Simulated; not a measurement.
Question: Charge is removed step by step from the 6p3/2 level of Fr3+, starting from [Hg] 6p(1/2: 2, 3/2: 2). Level of theory: Dirac Kohn-Sham, PBEsol, spin-unpolarised, spherical densities, finite nucleus; Fermi nuclear charge, rms radius 5.6951 fm (a radial shooting solver on a logarithmic mesh with Libxc functionals). At the starting occupation the eigenvalue is -35.084 eV. Estimate the energy to remove one whole electron from this level, the eigenvalue at the end, and how far E(n) bends from a straight line.

Answer: Delta-SCF 40.166 eV; final eigenvalue -45.323 eV; the deviation from the straight line is -1.280 eV at 0.5 electron removed, the largest on the grid computed. Slater's transition state (half an electron removed) gives 40.147 eV. Integrating minus the eigenvalue over the occupation (Janak's theorem) gives 40.166 eV. The mean slope of the eigenvalue, de/dn, is 10.2 eV per electron. Ionisation energy of Fr3+ in the NIST Atomic Spectra Database: 39 eV (theoretical).

Beside tabulated values, note that spin-unpolarised runs miss the spin-polarisation part of the exchange energy of open shells.

Time and hardware: 11 timed runs behind this took 0.15 to 0.16 s of wall time each (median 0.16 s), on one thread (processor not recorded).
